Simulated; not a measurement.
A set of 12 reactions (ligand exchange), with CCSD(T)/CBS values in kJ/mol:

| reaction | ΔE |
| --- | --- |
| `F[SiH2][GaH2]` + `O[SiH3]` → `[SiH3][O][GaH2]` + `F[SiH3]` | -82.9 |
| `[F][Ga]([F])[O][SiH3]` + `BN[SiH2]F` → `BN([SiH3])[SiH2]F` + `[OH][Ga]([F])[F]` | 56.1 |
| `[OH][GeH2][GeH2][OH]` + HBr → `[OH][GeH2][Br]` + `[OH][GeH3]` | -69.5 |
| `O[SiH](Cl)C1=CN1` + NH₃ → `N[SiH](O)Cl` + `C1=CN1` | -32.1 |
| `CO[SiH](C)[SiH3]` + `CB(O)F` → `CB(F)O[SiH3]` + `CO[SiH2]C` | -89.4 |
| `[SiH3][SiH2][N]1[CH2][AlH]1` + `O[SiH2]S` → `O[SiH2]S[SiH3]` + `[SiH3][N]1[CH2][AlH]1` | -62.8 |
| `[CH3][Na]` + H–F → `[F][Na]` + CH₄ | -208.1 |
| `[NH2][Al]([F])[NH][SiH3]` + `C[O][Mg][OH]` → `C[O][Mg][O][SiH3]` + `[NH2][Al]([NH2])[F]` | -68.2 |
| `FBOC(F)(F)F` + `CNC` → `CN(C)BF` + `OC(F)(F)F` | -20.1 |
| `F[SiH2]N[SiH3]` + `C#CO` → `C#CO[SiH3]` + `N[SiH2]F` | -37.8 |
| `[CH3][AlH][O][SiH2][SiH3]` + `OB(O)[SiH3]` → `OB([SiH3])O[SiH3]` + `[CH3][AlH][O][SiH3]` | -104.3 |
| `[SiH3][O][Zn][O][SiH3]` + `C[SiH](N)[AlH2]` → `C[SiH]([AlH2])N[SiH3]` + `[OH][Zn][O][SiH3]` | 31.7 |

Calculated with an electronic-structure code (gas phase, PBE0-D4/def2-TZVP geometries, no zero-point term in ΔE). CCSD(T)/CBS adds triple-zeta CCSD(T) − MP2 to the extrapolated MP2 energy (def2 sets, frozen cores). This one scheme is used for every species. Functionals use def2-TZVPP. B3LYP here is the variant with VWN-RPA as its local correlation; programs differ in this. For Br, Ga, Ge, Mg, Na outer-core shells are correlated without core-valence functions, which leaves a few kJ/mol of doubt a bond. Scalar relativity is left out up to krypton. Each species was taken in one conformer, which may not be the lowest. Close contacts that the SMILES don't draw, and that count in the energies: H···Al 2.00 Å in `C[SiH]([AlH2])N[SiH3]`.

Q: Give the mean, mean absolute and largest difference (level minus CCSD(T)/CBS, kJ/mol) for: PBE-D4, r2SCAN-D4, PBE0-D4, ωB97X-V, ωB97M-V, PBE0, B3LYP, HF/def2-TZVPP, MP2/def2-TZVPP, SCS-MP2/def2-TZVPP, CCSD(T)/def2-TZVPP, MP2/def2-QZVPP, HF/CBS(def2), MP2/CBS(def2). (An estimate is asked.)

A: Computed: 
```csv
level,mean,mean absolute,largest
PBE-D4,8.8,13.6,28.2
r2SCAN-D4,1.3,3.9,-7.9
PBE0-D4,5.8,8.5,19.4
ωB97X-V,0.1,2.9,-10.0
ωB97M-V,-0.4,2.3,5.2
PBE0,5.6,6.7,17.7
B3LYP,1.8,3.6,11.0
HF/def2-TZVPP,-6.2,19.0,38.0
MP2/def2-TZVPP,-3.0,4.5,-13.1
SCS-MP2/def2-TZVPP,-3.7,6.2,-15.9
CCSD(T)/def2-TZVPP,1.0,2.0,6.9
MP2/def2-QZVPP,-3.8,4.4,-10.7
HF/CBS(def2),-7.0,20.3,38.8
MP2/CBS(def2),-4.0,4.6,-10.6
```

The largest T1 diagnostic in the set is 0.016, for `[OH][Zn][O][SiH3]` (customary mark 0.02).

CCSD(T)/CBS is a level of theory with its own doubt, and the functionals carry their triple-zeta basis error, so these figures describe this set and don't rank the functionals.

Wall-clock times of runs on species here (2 to 15 atoms): PBE-D4/def2-TZVPP single point (48 runs), 0.2 to 7.5 s each on 2 to 4 threads, plus one NVIDIA H100 GPU for 3 of the runs; B97M-V/def2-TZVPP single point (38 runs), 0.45 to 16 s each on 2 to 4 threads, plus one NVIDIA H100 GPU for one of the runs; MP2/def2-QZVPP single point (34 runs), 4.3 to 41 s each on 2 to 4 threads, plus one NVIDIA H100 GPU for 2 of the runs; PBE0-D4/def2-TZVP vibrational analysis (38 runs), 1.2 s to 3.6 min each on 2 to 4 threads, plus one NVIDIA H100 GPU for 2 of the runs. They ran on various AMD EPYC, Arm Neoverse and Intel Xeon processors (where recorded). Some hosts and some GPUs were shared, so the times are rough. The program was a development build.
